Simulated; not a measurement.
Pu IV, 91 electrons, occupied as [Rn] 5f4 7s1 (not the ground configuration).

Method: Dirac Kohn-Sham, BLYP, spin-unpolarised, spherical densities, finite nucleus; open shells are shared between the two j in proportion to 2j + 1; Fermi nuclear charge, rms radius 5.8948 fm; computed with a radial shooting solver on a logarithmic mesh with Libxc functionals.

Energy parts (eV):
part                       energy
total                  -807342.11
kinetic                 998881.38
electron-nucleus      -2089933.39
Hartree                 297266.85
exchange-correlation    -13556.94

Orbitals (lengths in bohr, moments of r in powers of bohr; <r^-3> diverges for s and p1/2; r(max) is where P^2 peaks):
\begin{tabular}{lrrrrr}
orbital & occ. & eigenvalue (eV) & <1/r> & <r^-3> & r(max) \\ \hline
1s1/2 & 2 & -121912.9 & 127.3 & - & 0.007817 \\
2s1/2 & 2 & -22984.67 & 32.34 & - & 0.04699 \\
2p1/2 & 2 & -22208.81 & 32.35 & - & 0.03331 \\
2p3/2 & 4 & -17947.10 & 23.37 & 38230 & 0.04250 \\
3s1/2 & 2 & -5867.313 & 11.75 & - & 0.1328 \\
3p1/2 & 2 & -5507.839 & 11.66 & - & 0.1227 \\
3p3/2 & 4 & -4520.406 & 9.287 & 9570 & 0.1409 \\
3d3/2 & 4 & -3944.925 & 9.191 & 1707 & 0.1081 \\
3d5/2 & 6 & -3746.928 & 8.722 & 1297 & 0.1129 \\
4s1/2 & 2 & -1537.965 & 5.039 & - & 0.2951 \\
4p1/2 & 2 & -1373.696 & 4.933 & - & 0.2907 \\
4p3/2 & 4 & -1113.411 & 4.116 & 2555 & 0.3258 \\
4d3/2 & 4 & -850.3341 & 3.939 & 429.6 & 0.3132 \\
4d5/2 & 6 & -802.7763 & 3.774 & 317.3 & 0.3232 \\
4f5/2 & 6 & -456.6698 & 3.515 & 79.42 & 0.2734 \\
4f7/2 & 8 & -444.0418 & 3.454 & 74.11 & 0.2777 \\
5s1/2 & 2 & -369.9836 & 2.254 & - & 0.6095 \\
5p1/2 & 2 & -304.8629 & 2.144 & - & 0.6254 \\
5p3/2 & 4 & -241.3739 & 1.839 & 621.1 & 0.6974 \\
5d3/2 & 4 & -145.3449 & 1.621 & 87.54 & 0.7489 \\
5d5/2 & 6 & -135.8271 & 1.558 & 63.75 & 0.7722 \\
5f5/2 & 1.71429 & -34.2989 & 1.071 & 8.102 & 0.9610 \\
5f7/2 & 2.28571 & -33.0728 & 1.046 & 7.405 & 0.9787 \\
6s1/2 & 2 & -79.9151 & 0.9669 & - & 1.281 \\
6p1/2 & 2 & -60.2250 & 0.8669 & - & 1.387 \\
6p3/2 & 4 & -48.9536 & 0.7440 & 106.9 & 1.570 \\
7s1/2 & 1 & -24.4992 & 0.4121 & - & 2.881 \\
\end{tabular}

The highest occupied level is 7s1/2 at -24.499 eV. The electron density at the nucleus is 7.247e+06 e/bohr^3.

Timing: the calculation behind this took 0.19 s of wall time on one thread (processor not recorded).
